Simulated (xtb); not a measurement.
xtb input (GFN2-xTB):

```bash
xtb mol.xyz --gfn 2 --ohess tight --chrg 1 --uhf 0
```
mol.xyz:
```
17

C      2.53923768     0.41859703    -0.42157062
C      1.33032635    -0.36323964     0.03910845
C      0.06175237     0.39073675    -0.21572387
C     -1.17704225    -0.41871167     0.26245065
O     -1.07415672    -1.56853059     0.75572433
C     -2.48879593     0.28286910     0.03362254
H      2.62655581     1.39237678     0.11530037
H      2.47997805     0.64391708    -1.44136495
H      3.47577591    -0.08243895    -0.24317144
H      1.33603047    -1.31805902    -0.47345011
H      1.48516271    -0.55700333     1.11805172
H     -0.09371859     0.55085235    -1.24315351
H      0.02797723     1.35974218     0.36953085
H     -2.69954688     0.44975240    -0.97980113
H     -2.56338739     1.14806135     0.60096222
H     -3.30329266    -0.38162268     0.37190712
H     -1.87841634    -1.89679854     1.27611691
```

End of the output:

```
optimized geometry written to: xtbopt.xyz

           -------------------------------------------------
          | TOTAL ENERGY              -19.930028732958 Eh   |
          | TOTAL ENTHALPY            -19.772338746643 Eh   |
          | TOTAL FREE ENERGY         -19.813703072511 Eh   |
          | GRADIENT NORM               0.000377048695 Eh/α |
          | HOMO-LUMO GAP               1.924109655728 eV   |
           -------------------------------------------------

------------------------------------------------------------------------
------------------------------------------------------------------------
 total:
 SCF:
 ANC optimizer:
 analytical hessian:
```
